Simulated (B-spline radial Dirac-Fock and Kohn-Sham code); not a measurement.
K-line shifts caused by a second vacancy in Cm³²⁺

System: the Cm³²⁺ ion, configuration 1s2 2s2 2p6 3s2 3p6 3d10 4s2 4p6 4d10 4f14 5s2 5p2.

Level of theory: Dirac-Fock ΔSCF + Breit + QED; a radial atomic solver. Each two-hole energy is an average over J within one jj subconfiguration, not an observable level; in light atoms, where LS coupling holds, the j-resolved values are not observed lines, and for a K spectator the Kα1 hypersatellite is nearly forbidden. Correlation and solid-state effects are left out.

Lines without a spectator: Kα2 (K-L2) 104588.4 eV, Kα1 (K-L3) 109274.0 eV, Kβ3 (K-M2) 122320.0 eV, Kβ1 (K-M3) 123424.4 eV. Shifts in eV with one spectator hole (a dash: not computed, or left out as unreliable):

| spectator hole | Kα2 | Kα1 | Kβ3 | Kβ1 |
| --- | --- | --- | --- | --- |
| K (1s) | +1516.1 | +1727.1 | +1994.4 | +2045.8 |
| L2 (2p1/2) | +220.3 | +326.3 | – | +550.3 |
| L3 (2p3/2) | +115.2 | +145.7 | +325.2 | – |
| M2 (3p1/2) | – | +57.9 | +96.2 | +115.8 |
| M3 (3p3/2) | +20.55 | – | +64.4 | +68.9 |
| M4 (3d3/2) | +6.01 | +4.26 | – | – |
| M5 (3d5/2) | -0.54 | +5.86 | – | – |
